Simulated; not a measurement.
Q: Charge is removed step by step from the 4p level of the antimony ion Sb3+, starting from [Kr] 4d10 5s2. Level of theory: scalar-relativistic Kohn-Sham, r2SCAN, spin-unpolarised, spherical densities, finite nucleus; meta-GGA in the generalised Kohn-Sham scheme; Fermi nuclear charge, rms radius 4.6802 fm (a radial shooting solver on a logarithmic mesh with Libxc functionals). At the starting occupation the eigenvalue is -134.06 eV. Estimate the energy to remove one whole electron from this level, the eigenvalue at the end, and how far E(n) bends from a straight line.

A: Delta-SCF 144.41 eV; final eigenvalue -155.08 eV; the deviation from the straight line is -2.627 eV at 0.5 electron removed, the largest on the grid computed. Slater's transition state (half an electron removed) gives 144.43 eV. Integrating minus the eigenvalue over the occupation (Janak's theorem) gives 144.48 eV. In this scalar-relativistic scheme the density is built from large components alone, so the theorem holds only approximately. The mean slope of the eigenvalue, de/dn, is 21.0 eV per electron.

Time and hardware: 5 timed runs behind this took 0.1 s of wall time each, on one thread (processor not recorded).
